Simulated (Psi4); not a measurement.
NO, charge +1, singlet, geometry from GFN2-xTB (a state made from the parent by changing its charge); CCSD(T)/def2-TZVPP run with Psi4 1.11.

Psi4 was given this input:
```
memory 2 GB

molecule mol {
1 1
N    -0.000000   -0.000000   -0.561062
O     0.000000    0.000000    0.490929
}

set {
  basis def2-tzvpp
  reference rhf
  freeze_core true
}

energy('ccsd(t)')
print_variables()
```

The log (banner, timings and long lists left out):

```
   => Loading Basis Set <=

    Name: DEF2-TZVPP
    Role: ORBITAL
    Keyword: BASIS

         ---------------------------------------------------------
                                   SCF
               by Justin Turney, Rob Parrish, Andy Simmonett
                          and Daniel G. A. Smith
                              RHF Reference
         ---------------------------------------------------------

  ==> Geometry <==

    Molecular point group: c2v
    Full point group: C_inf_v

    Geometry (in Angstrom), charge = 1, multiplicity = 1:

       Center              X                  Y                   Z               Mass
    ------------   -----------------  -----------------  -----------------  -----------------
         N            0.000000000000     0.000000000000    -0.560921148296    14.003074004430
         O            0.000000000000     0.000000000000     0.491069851704    15.994914619570

  Running in c2v symmetry.

  Rotational constants: A = ************  B =      2.04014  C =      2.04014 [cm^-1]
  Rotational constants: A = ************  B =  61161.76032  C =  61161.76032 [MHz]
  Nuclear repulsion =   28.169370077804849

  Charge       = 1
  Multiplicity = 1
  Electrons    = 14
  Nalpha       = 7
  Nbeta        = 7

  ==> Algorithm <==

  SCF Algorithm Type is PK.
  DIIS enabled.
  MOM disabled.
  Fractional occupation disabled.
  Guess Type is SAD.
  Energy threshold   = 1.00e-08
  Density threshold  = 1.00e-08
  Integral threshold = 1.00e-12

  ==> Primary Basis <==

  Basis Set: DEF2-TZVPP
    Blend: DEF2-TZVPP
    Number of shells: 22
    Number of basis functions: 62
    Number of Cartesian functions: 72
    Spherical Harmonics?: true
    Max angular momentum: 3

  ==> Integral Setup <==

  Using in-core PK algorithm.
   Calculation information:
      Number of atoms:                   2
      Number of AO shells:              22
      Number of primitives:             40
      Number of atomic orbitals:        72
      Number of basis functions:        62

      Integral cutoff                 1.00e-12
      Number of threads:                 1

  Performing in-core PK
  Using 3816162 doubles for integral storage.
  We computed 31875 shell quartets total.
  Whereas there are 32131 unique shell quartets.

  ==> DiskJK: Disk-Based J/K Matrices <==

    J tasked:                  Yes
    K tasked:                  Yes
    wK tasked:                  No
    Schwarz Cutoff:          1E-12

  Minimum eigenvalue in the overlap matrix is 6.7116246178E-04.
  Reciprocal condition number of the overlap matrix is 1.4225326489E-04.
    Using symmetric orthogonalization.

  ==> Pre-Iterations <==

  SCF Guess: Superposition of Atomic Densities via on-the-fly atomic UHF (no occupation information).

   -------------------------
    Irrep   Nso     Nmo
   -------------------------
     A1        28      28
     A2         6       6
     B1        14      14
     B2        14      14
   -------------------------
    Total      62      62
   -------------------------

  ==> Iterations <==

                        Total Energy        Delta E     RMS |[F,P]|

   @RHF iter SAD:  -128.83676120845183   -1.28837e+02   0.00000e+00
   @RHF iter   1:  -128.91298983166513   -7.62286e-02   1.01700e-02 DIIS/ADIIS
   @RHF iter   2:  -128.97003241935334   -5.70426e-02   3.16851e-03 DIIS/ADIIS
   @RHF iter   3:  -128.97310276996171   -3.07035e-03   1.35976e-03 DIIS/ADIIS
   @RHF iter   4:  -128.97372943065619   -6.26661e-04   4.13979e-04 DIIS/ADIIS
   @RHF iter   5:  -128.97380689672744   -7.74661e-05   3.37592e-05 DIIS
   @RHF iter   6:  -128.97380785054588   -9.53818e-07   9.35576e-06 DIIS
   @RHF iter   7:  -128.97380791261270   -6.20668e-08   1.75977e-06 DIIS
   @RHF iter   8:  -128.97380791488524   -2.27254e-09   1.54669e-07 DIIS
   @RHF iter   9:  -128.97380791490389   -1.86446e-11   5.97032e-09 DIIS
  Energy and wave function converged.

  ==> Post-Iterations <==

    Orbital Energies [Eh]
    ---------------------

    Doubly Occupied:

[...]
       5A1    -1.140188

    Virtual:

[...]
      28A1    44.770920

    Final Occupation by Irrep:
             A1    A2    B1    B2
    DOCC [     5,    0,    1,    1 ]
    NA   [     5,    0,    1,    1 ]
    NB   [     5,    0,    1,    1 ]

  @RHF Final Energy:  -128.97380791490389

   => Energetics <=

    Nuclear Repulsion Energy =             28.1693700778048495
    One-Electron Energy =                -225.4817958813980283
    Two-Electron Energy =                  68.3386178886892992
    Total Energy =                       -128.9738079149038867

Computation Completed

Properties will be evaluated at   0.000000,   0.000000,   0.000000 [a0]

Properties computed using the SCF density matrix

 Multipole Moments:

 ------------------------------------------------------------------------------------
     Multipole            Electronic (a.u.)      Nuclear  (a.u.)        Total (a.u.)
 ------------------------------------------------------------------------------------

 L = 1.  Multiply by 2.5417464519 to convert [e a0] to [Debye]
 Dipole X            :          0.0000000            0.0000000            0.0000000
 Dipole Y            :          0.0000000            0.0000000            0.0000000
 Dipole Z            :         -0.2473016            0.0039888           -0.2433129
 Magnitude           :                                                    0.2433129

 ------------------------------------------------------------------------------------

 MINTS: Wrapper to libmints.
   by Justin Turney

   Calculation information:
      Number of threads:                 1
      Number of atoms:                   2
      Number of AO shells:              22
      Number of SO shells:              22
      Number of primitives:             40
      Number of atomic orbitals:        72
      Number of basis functions:        62

      Number of irreps:                  4
      Integral cutoff                 1.00e-12
[...]
	Size of irrep 2 of tijab amplitudes:       0.005 (MW) /      0.036 (MB)
	Size of irrep 3 of tijab amplitudes:       0.005 (MW) /      0.036 (MB)
	Total:                                     0.020 (MW) /      0.162 (MB)

	Nuclear Rep. energy          =     28.16937007780485
	SCF energy                   =   -128.97380791490389
	One-electron energy          =    -66.51224255731037
	Two-electron energy          =     26.28995816472773
	Reference energy             =   -128.97380791490394

            **************************
            *                        *
            *        CCENERGY        *
            *                        *
            **************************

    Nuclear Rep. energy (wfn)     =   28.169370077804849
    SCF energy          (wfn)     = -128.973807914903887
    Reference energy    (file100) = -128.973807914903944

    Input parameters:
    -----------------
    Wave function   =     CCSD_T
    Reference wfn   =     RHF
    Brueckner       =     No
    Maxiter         =     50
    R_Convergence   =     1.0e-07
    E_Convergence   =     1.0e-06
    Restart         =     Yes
    DIIS            =     Yes
    AO Basis        =     NONE
    ABCD            =     NEW
    Cache Level     =     2
    Cache Type      =     LOW
    Print Level     =     1
    Num. of threads =     1
    # Amps to Print =     10
    Print MP2 Amps? =     No
    Analyze T2 Amps =     No
    Print Pair Ener =     No
    Local CC        =     No
    SCS-MP2         =     False
    SCSN-MP2        =     False
    SCS-CCSD        =     False

MP2 correlation energy -0.3992288885105530
                Solving CC Amplitude Equations
                ------------------------------
  Iter             Energy              RMS        T1Diag      D1Diag    New D1Diag    D2Diag
  ----     ---------------------    ---------   ----------  ----------  ----------   --------
     0        -0.399228888510553    0.000e+00    0.000000    0.000000    0.000000    0.161082
     1        -0.375182504534485    6.962e-02    0.015783    0.033514    0.033514    0.148603
     2        -0.390453942661284    2.961e-02    0.013887    0.028951    0.028951    0.160682
     3        -0.394173933031731    1.019e-02    0.016229    0.033923    0.033923    0.167532
     4        -0.394045507979777    2.724e-03    0.016367    0.034077    0.034077    0.168741
     5        -0.394232592099015    1.046e-03    0.016468    0.034296    0.034296    0.169436
     6        -0.394241052041812    1.590e-04    0.016473    0.034313    0.034313    0.169465
     7        -0.394244137954006    3.240e-05    0.016472    0.034314    0.034314    0.169468
     8        -0.394245040162942    7.398e-06    0.016473    0.034315    0.034315    0.169470
     9        -0.394244717054718    1.464e-06    0.016473    0.034315    0.034315    0.169470
    10        -0.394244723525173    3.847e-07    0.016473    0.034315    0.034315    0.169470
    11        -0.394244729830849    9.468e-08    0.016473    0.034315    0.034315    0.169470

    Iterations converged.

    Largest TIA Amplitudes:
              3  29         0.0252275493
              4  42         0.0252275493
              3  30         0.0161052420
              4  43         0.0161052420
              1   3         0.0098125519
              3  32         0.0095708020
              4  45         0.0095708020
              3  33         0.0092520967
              4  46         0.0092520967
              2   0        -0.0091246096

    Largest TIjAb Amplitudes:
      3   3  29  29        -0.0983464926
      4   4  42  42        -0.0983464926
      3   4  29  42        -0.0626008346
      4   3  42  29        -0.0626008346
      2   2  29  29        -0.0419763952
      2   2  42  42        -0.0419763952
      1   1  29  29        -0.0376584486
      1   1  42  42        -0.0376584486
      3   3  29  31        -0.0315621415
      3   3  31  29        -0.0315621415

    SCF energy       (wfn)                    = -128.973807914903887
    Reference energy (file100)                = -128.973807914903944

    Opposite-spin MP2 correlation energy      =   -0.296470511325567
    Same-spin MP2 correlation energy          =   -0.102758377184986
    Singles MP2 correlation energy            =   -0.000000000000000
    MP2 correlation energy                    =   -0.399228888510553
      * MP2 total energy                      = -129.373036803414493

    Opposite-spin CCSD correlation energy     =   -0.310029860477984
    Same-spin CCSD correlation energy         =   -0.084214869352865
    Singles CCSD correlation energy           =    0.000000000000000
    CCSD correlation energy                   =   -0.394244729830849
      * CCSD total energy                     = -129.368052644734803

            **************************
            *                        *
            *        CCTRIPLES       *
            *                        *
            **************************

    Wave function   =    CCSD_T
    Reference wfn   =      RHF

    Nuclear Rep. energy (wfn)                =   28.169370077804849
    SCF energy          (wfn)                = -128.973807914903887
    Reference energy    (file100)            = -128.973807914903944
    CCSD energy         (file100)            =   -0.394244729830849
    Total CCSD energy   (file100)            = -129.368052644734803

    Number of ijk index combinations:               35
    Approx. words needed per explicit thread:           48668
    Number of threads for explicit ijk threading:    1

    MKL num_threads set to 1 for explicit threading.

    (T) energy                                =   -0.018835967724696
      * CCSD(T) total energy                  = -129.386888612459501

  Variable Map:
  ----------------------------------------------------------------------------
[...]
  Array Variable Map:
  ----------------------------------------------------------------------------
[...]
[...]
```
